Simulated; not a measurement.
The aim was a calculation of HBe (SMILES [BeH+]), charge +1, singlet, geometry from GFN2-xTB (such geometries of metal compounds can be far from the true shape) with SVWN5/3-21G.

Here is a job for the program.
Input:
```yaml
crystal:
  periodic: [false, false, false]
  atoms:
    - {symbol: Be, position_ang: [-0.00000000, -0.00000000, -0.27954705]}
    - {symbol: H, position_ang: [0.00000000, 0.00000000, 0.13977352]}
basis:
  gaussian:
    orbitals: 3-21G.json
hamiltonian:
  xc: {name: SVWN5}
total_charge: 1
```
The basis file holds 3-21G in the JSON format of the Basis Set Exchange.

The log (banner, timings and long lists left out):

```
Functional definition: SVWN5
142 factors; integrals over basis functions are off by at most 2.9e-4 eV
mean field evaluation 1: about -356.9156 eV, gradient 2.1e1 eV
mean field evaluation 2: about -357.3013 eV, gradient 1.3e1 eV
mean field evaluation 4: about -358.3007 eV, gradient 8.4e-2 eV
mean field evaluation 8: about -358.3030 eV, gradient 6.8e-4 eV
mean field -358.30295076 eV, -13.1673905738 hartree, gradient 5.6e-5 eV, S^2 0.000000; 0 other end points of the search recorded, 0 dependent functions left out
reference -358.30297478 eV, -13.1673914565 hartree; 2, 2 occupied and 9, 9 virtual orbitals, 142 factors
Total energy: -358.30297478 eV, -13.1673914565 hartree
```

Question: Why isn't this the intended calculation, and what should change?

Answer: Two atoms were placed far too close. The run ends without an error, but with the wrong result: -13.16739 Eh against -14.61958 Eh for the correct input (911.3 kcal/mol). Mend: move them back to a bonding distance.
Input:
```diff
-    - {symbol: H, position_ang: [0.00000000, 0.00000000, 0.13977352]}
+    - {symbol: H, position_ang: [0.00000000, 0.00000000, 1.11818818]}
 basis:
```
